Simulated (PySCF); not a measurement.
PySCF input for CH9N3Si, SMILES NC[SiH](N)N, HF/def2-TZVP. Geometry: r2SCAN-D4/def2-SVP. The structure was generated by enumeration, and PubChem lists no compound with its InChIKey, so it may never have been made. One conformer was computed; it need not be the lowest.

```python
import numpy as np
from pyscf import gto, scf, dft, lo
from pyscf.data import radii
from pyscf.prop.polarizability import rks as pol

mol = gto.M(
    atom='''
    N    -1.94904707    0.01505569   -0.83373430
    C    -0.89929970   -1.00107099   -0.61598163
    Si    0.63197142   -0.30844317    0.25662193
    N     0.32397526    0.55458474    1.72381450
    N     1.23811720    0.88903733   -0.84694886
    H    -2.24132524    0.37459538    0.07793999
    H    -1.52286992    0.82160571   -1.29689563
    H    -1.33064625   -1.83872606   -0.03769399
    H    -0.63000886   -1.44969440   -1.59222734
    H     1.55653470   -1.42367511    0.66409460
    H    -0.24330215    1.39587667    1.73372019
    H     0.32026828    0.08756216    2.62343876
    H     1.99793861    1.49112392   -0.54152088
    H     1.35029140    0.65521752   -1.82959218
    ''',
    basis='def2-TZVP',
    charge=0,
    spin=0,
    max_memory=1600,
    verbose=4,
)
mf = scf.RHF(mol).density_fit(auxbasis='def2-universal-jkfit')
mf.conv_tol = 1e-10
mf.max_cycle = 100
mf.kernel()
mf.analyze()

# [left out here: the lines that compute and print the populations, bond orders and multipoles]
```

Program output:

```
[...]
MO #164 energy= 3.73966566749404   occ= 0
MO #165 energy= 3.89156612106907   occ= 0
MO #166 energy= 3.94368372762361   occ= 0
MO #167 energy= 3.9800148462759    occ= 0
MO #168 energy= 4.22497767156497   occ= 0
MO #169 energy= 4.24026369744511   occ= 0
MO #170 energy= 4.49713165809131   occ= 0
MO #171 energy= 4.50262037541735   occ= 0
MO #172 energy= 4.52528325361045   occ= 0
MO #173 energy= 4.5457596663198    occ= 0
MO #174 energy= 4.57344484099052   occ= 0
MO #175 energy= 4.60328704540213   occ= 0
MO #176 energy= 4.66104572833139   occ= 0
MO #177 energy= 4.68062069072601   occ= 0
MO #178 energy= 4.69978086998255   occ= 0
MO #179 energy= 4.73052815354213   occ= 0
MO #180 energy= 4.74071521251428   occ= 0
MO #181 energy= 4.7738384155089    occ= 0
MO #182 energy= 4.82232732796923   occ= 0
MO #183 energy= 4.9007355128793    occ= 0
MO #184 energy= 5.04811618287748   occ= 0
MO #185 energy= 5.125977956579     occ= 0
MO #186 energy= 5.14582880892435   occ= 0
MO #187 energy= 5.15877480811731   occ= 0
MO #188 energy= 5.19561871635971   occ= 0
MO #189 energy= 5.25662342165002   occ= 0
MO #190 energy= 5.2756112476041    occ= 0
MO #191 energy= 5.29481185855818   occ= 0
MO #192 energy= 5.32390964723001   occ= 0
MO #193 energy= 5.34257453781369   occ= 0
MO #194 energy= 5.45905510397645   occ= 0
MO #195 energy= 5.49066342514253   occ= 0
MO #196 energy= 5.49642942730056   occ= 0
MO #197 energy= 5.50339495510845   occ= 0
MO #198 energy= 5.51133826208145   occ= 0
MO #199 energy= 5.51801611112536   occ= 0
MO #200 energy= 5.57334547476899   occ= 0
MO #201 energy= 5.68264565516594   occ= 0
MO #202 energy= 5.71776515194709   occ= 0
MO #203 energy= 5.74849020458601   occ= 0
MO #204 energy= 5.94272460226384   occ= 0
MO #205 energy= 6.09672215115872   occ= 0
MO #206 energy= 6.11791822082088   occ= 0
MO #207 energy= 6.16672726195003   occ= 0
MO #208 energy= 6.9609036219401    occ= 0
MO #209 energy= 7.22774852318842   occ= 0
MO #210 energy= 7.32700803478108   occ= 0
MO #211 energy= 12.4620486466095   occ= 0
MO #212 energy= 23.3942268122066   occ= 0
MO #213 energy= 33.034723367618    occ= 0
MO #214 energy= 33.1165885527443   occ= 0
MO #215 energy= 33.2500921332722   occ= 0
 ** Mulliken pop on meta-lowdin orthogonal AOs  **
 ** Mulliken pop  **
pop of  0 N 1s            1.99999
pop of  0 N 2s            1.37602
pop of  0 N 3s            0.00517
pop of  0 N 4s            0.00123
pop of  0 N 5s            0.00003
pop of  0 N 2px           1.49842
pop of  0 N 2py           1.24246
pop of  0 N 2pz           1.34702
pop of  0 N 3px           0.01727
pop of  0 N 3py           0.00386
pop of  0 N 3pz           0.00803
pop of  0 N 4px           0.00063
pop of  0 N 4py           0.00083
pop of  0 N 4pz           0.00096
pop of  0 N 3dxy          0.00350
pop of  0 N 3dyz          0.00185
pop of  0 N 3dz^2         0.00285
pop of  0 N 3dxz          0.00148
pop of  0 N 3dx2-y2       0.00101
pop of  0 N 4dxy          0.00009
pop of  0 N 4dyz          0.00016
pop of  0 N 4dz^2         0.00003
pop of  0 N 4dxz          0.00010
pop of  0 N 4dx2-y2       0.00012
pop of  0 N 4f-3          0.00011
pop of  0 N 4f-2          0.00042
pop of  0 N 4f-1          0.00020
pop of  0 N 4f+0          0.00019
pop of  0 N 4f+1          0.00021
pop of  0 N 4f+2          0.00007
pop of  0 N 4f+3          0.00021
pop of  1 C 1s            1.99999
pop of  1 C 2s            1.06626
pop of  1 C 3s            0.00230
pop of  1 C 4s            0.00353
pop of  1 C 5s            0.00030
pop of  1 C 2px           1.09011
pop of  1 C 2py           1.01962
pop of  1 C 2pz           1.12719
pop of  1 C 3px           0.00299
pop of  1 C 3py           0.00210
pop of  1 C 3pz           0.00202
pop of  1 C 4px           0.00299
pop of  1 C 4py           0.00063
pop of  1 C 4pz           0.00145
pop of  1 C 3dxy          0.00299
pop of  1 C 3dyz          0.00213
pop of  1 C 3dz^2         0.00155
pop of  1 C 3dxz          0.00298
pop of  1 C 3dx2-y2       0.00414
pop of  1 C 4dxy          0.00039
pop of  1 C 4dyz          0.00037
pop of  1 C 4dz^2         0.00054
pop of  1 C 4dxz          0.00026
pop of  1 C 4dx2-y2       0.00048
pop of  1 C 4f-3          0.00029
pop of  1 C 4f-2          0.00075
pop of  1 C 4f-1          0.00042
pop of  1 C 4f+0          0.00035
pop of  1 C 4f+1          0.00019
pop of  1 C 4f+2          0.00009
pop of  1 C 4f+3          0.00036
pop of  2 Si 1s           2.00000
pop of  2 Si 2s           1.99988
pop of  2 Si 3s           0.89249
pop of  2 Si 4s           0.00299
pop of  2 Si 5s           0.00007
pop of  2 Si 2px          1.99999
pop of  2 Si 2py          1.99999
pop of  2 Si 2pz          1.99999
pop of  2 Si 3px          0.69305
pop of  2 Si 3py          0.65013
pop of  2 Si 3pz          0.53545
pop of  2 Si 4px          0.00896
pop of  2 Si 4py          0.00807
pop of  2 Si 4pz          0.00670
pop of  2 Si 5px          0.00090
pop of  2 Si 5py          0.00096
pop of  2 Si 5pz          0.00152
pop of  2 Si 6px          0.00001
pop of  2 Si 6py          0.00002
pop of  2 Si 6pz          0.00003
pop of  2 Si 3dxy         0.01556
pop of  2 Si 3dyz         0.01297
pop of  2 Si 3dz^2        0.00515
pop of  2 Si 3dxz         0.01822
pop of  2 Si 3dx2-y2      0.01037
pop of  2 Si 4dxy         0.00269
pop of  2 Si 4dyz         0.00314
pop of  2 Si 4dz^2        0.00219
pop of  2 Si 4dxz         0.00166
pop of  2 Si 4dx2-y2      0.00092
pop of  2 Si 4f-3         0.00059
pop of  2 Si 4f-2         0.00142
pop of  2 Si 4f-1         0.00077
pop of  2 Si 4f+0         0.00053
pop of  2 Si 4f+1         0.00070
pop of  2 Si 4f+2         0.00059
pop of  2 Si 4f+3         0.00060
pop of  3 N 1s            1.99999
pop of  3 N 2s            1.33230
pop of  3 N 3s            0.00171
pop of  3 N 4s            0.00261
pop of  3 N 5s            0.00013
pop of  3 N 2px           1.70003
pop of  3 N 2py           1.37317
pop of  3 N 2pz           1.32714
pop of  3 N 3px           0.02653
pop of  3 N 3py           0.00794
pop of  3 N 3pz           0.00186
pop of  3 N 4px           0.00074
pop of  3 N 4py           0.00136
pop of  3 N 4pz           0.00227
pop of  3 N 3dxy          0.00218
pop of  3 N 3dyz          0.00255
pop of  3 N 3dz^2         0.00169
pop of  3 N 3dxz          0.00032
pop of  3 N 3dx2-y2       0.00067
pop of  3 N 4dxy          0.00012
pop of  3 N 4dyz          0.00020
pop of  3 N 4dz^2         0.00035
pop of  3 N 4dxz          0.00013
pop of  3 N 4dx2-y2       0.00013
pop of  3 N 4f-3          0.00022
pop of  3 N 4f-2          0.00011
pop of  3 N 4f-1          0.00091
pop of  3 N 4f+0          0.00018
pop of  3 N 4f+1          0.00020
pop of  3 N 4f+2          0.00011
pop of  3 N 4f+3          0.00040
pop of  4 N 1s            1.99999
pop of  4 N 2s            1.35302
pop of  4 N 3s            0.00253
pop of  4 N 4s            0.00257
pop of  4 N 5s            0.00013
pop of  4 N 2px           1.57470
pop of  4 N 2py           1.52742
pop of  4 N 2pz           1.27570
pop of  4 N 3px           0.01736
pop of  4 N 3py           0.01574
pop of  4 N 3pz           0.00120
pop of  4 N 4px           0.00089
pop of  4 N 4py           0.00145
pop of  4 N 4pz           0.00185
pop of  4 N 3dxy          0.00220
pop of  4 N 3dyz          0.00255
pop of  4 N 3dz^2         0.00141
pop of  4 N 3dxz          0.00087
pop of  4 N 3dx2-y2       0.00126
pop of  4 N 4dxy          0.00021
pop of  4 N 4dyz          0.00017
pop of  4 N 4dz^2         0.00031
pop of  4 N 4dxz          0.00007
pop of  4 N 4dx2-y2       0.00018
pop of  4 N 4f-3          0.00039
pop of  4 N 4f-2          0.00039
pop of  4 N 4f-1          0.00032
pop of  4 N 4f+0          0.00054
pop of  4 N 4f+1          0.00010
pop of  4 N 4f+2          0.00004
pop of  4 N 4f+3          0.00020
pop of  5 H 1s            0.78836
pop of  5 H 2s            0.00586
pop of  5 H 3s            0.00303
pop of  5 H 2px           0.00158
pop of  5 H 2py           0.00048
pop of  5 H 2pz           0.00112
pop of  6 H 1s            0.78114
pop of  6 H 2s            0.00659
pop of  6 H 3s            0.00315
pop of  6 H 2px           0.00095
pop of  6 H 2py           0.00102
pop of  6 H 2pz           0.00121
pop of  7 H 1s            0.89974
pop of  7 H 2s            0.00404
pop of  7 H 3s            0.00172
pop of  7 H 2px           0.00029
pop of  7 H 2py           0.00077
pop of  7 H 2pz           0.00035
pop of  8 H 1s            0.90229
pop of  8 H 2s            0.00392
pop of  8 H 3s            0.00168
pop of  8 H 2px           0.00008
pop of  8 H 2py           0.00033
pop of  8 H 2pz           0.00107
pop of  9 H 1s            1.18220
pop of  9 H 2s            0.00292
pop of  9 H 3s            0.00222
pop of  9 H 2px           0.00235
pop of  9 H 2py           0.00302
pop of  9 H 2pz           0.00054
pop of  10 H 1s           0.76177
pop of  10 H 2s           0.00548
pop of  10 H 3s           0.00325
pop of  10 H 2px          0.00147
pop of  10 H 2py          0.00120
pop of  10 H 2pz          0.00011
pop of  11 H 1s           0.75737
pop of  11 H 2s           0.00532
pop of  11 H 3s           0.00326
pop of  11 H 2px          0.00128
pop of  11 H 2py          0.00058
pop of  11 H 2pz          0.00092
pop of  12 H 1s           0.75924
pop of  12 H 2s           0.00556
pop of  12 H 3s           0.00322
pop of  12 H 2px          0.00125
pop of  12 H 2py          0.00128
pop of  12 H 2pz          0.00019
pop of  13 H 1s           0.76458
pop of  13 H 2s           0.00515
pop of  13 H 3s           0.00312
pop of  13 H 2px          0.00088
pop of  13 H 2py          0.00088
pop of  13 H 2pz          0.00110
 [note: PySCF takes these on meta-Lowdin orbitals]
 ** Mulliken atomic charges  **
charge of    0N =     -0.51452
charge of    1C =     -0.33976
charge of    2Si =      1.12072
charge of    3N =     -0.78825
charge of    4N =     -0.78575
charge of    5H =      0.19958
charge of    6H =      0.20594
charge of    7H =      0.09308
charge of    8H =      0.09064
charge of    9H =     -0.19324
charge of   10H =      0.22672
charge of   11H =      0.23127
charge of   12H =      0.22926
charge of   13H =      0.22430
Dipole moment(X, Y, Z, Debye):  1.21633,  0.76938,  0.83604
Mulliken charges [-0.5425 -0.2177  0.7485 -0.7641 -0.7483  0.2102  0.2274  0.0977  0.0959
 -0.0978  0.2469  0.2492  0.2506  0.2441] spin [0. 0. 0. 0. 0. 0. 0. 0. 0. 0. 0. 0. 0. 0.]
lowdin charges [-0.204  -0.4332  0.1282 -0.2803 -0.2861  0.1425  0.1456  0.12    0.1198
 -0.0625  0.1505  0.1522  0.1546  0.1527] spin [0. 0. 0. 0. 0. 0. 0. 0. 0. 0. 0. 0. 0. 0.]
meta_lowdin charges [-0.5145 -0.3398  1.1207 -0.7882 -0.7858  0.1996  0.2059  0.0931  0.0906
 -0.1932  0.2267  0.2313  0.2293  0.2243] spin [0. 0. 0. 0. 0. 0. 0. 0. 0. 0. 0. 0. 0. 0.]
IAO charges [-0.5887 -0.4365  1.3178 -0.9103 -0.9063  0.2321  0.2389  0.1216  0.1184
 -0.2304  0.2597  0.2645  0.2622  0.257 ] spin [0. 0. 0. 0. 0. 0. 0. 0. 0. 0. 0. 0. 0. 0.]
bond order N1-C2: Mayer 0.934, Wiberg (Lowdin) 1.422
bond order N1-Si3: Mayer 0.049, Wiberg (Lowdin) 0.145
bond order C2-Si3: Mayer 0.979, Wiberg (Lowdin) 1.087
bond order Si3-N4: Mayer 1.050, Wiberg (Lowdin) 1.466
bond order Si3-N5: Mayer 1.053, Wiberg (Lowdin) 1.448
bond order N1-H6: Mayer 0.948, Wiberg (Lowdin) 0.962
bond order N1-H7: Mayer 0.943, Wiberg (Lowdin) 0.959
bond order C2-H8: Mayer 0.967, Wiberg (Lowdin) 0.882
bond order C2-H9: Mayer 0.959, Wiberg (Lowdin) 0.881
bond order Si3-H10: Mayer 0.968, Wiberg (Lowdin) 0.907
bond order N4-H11: Mayer 0.917, Wiberg (Lowdin) 0.965
bond order N4-H12: Mayer 0.921, Wiberg (Lowdin) 0.967
bond order N5-H13: Mayer 0.921, Wiberg (Lowdin) 0.961
bond order N5-H14: Mayer 0.921, Wiberg (Lowdin) 0.964
dipole / D [1.2163 0.7694 0.836 ] traceless quadrupole (Buckingham) / D A [[ -7.1007  -0.9809 -10.0963]
 [ -0.9809   1.1609  -0.6187]
 [-10.0963  -0.6187   5.9398]]
ESP charges [-0.9383  0.2158  0.7052 -0.9097 -1.0401  0.3321  0.3628 -0.0087  0.0131
 -0.1865  0.3441  0.3413  0.3957  0.3732]
Isotropic polarizability 56.3278171502
Polarizability anisotropy 0.897312177874
 [note: both in bohr^3. This anisotropy is taken from the diagonal elements only, so it depends on the axes; the rotationally invariant one is larger, as it includes the off-diagonal elements (xy -0.433, xz 1.641, yz -0.246)]
```

The run converged.

Cost: about 50 core-seconds (a rough figure).
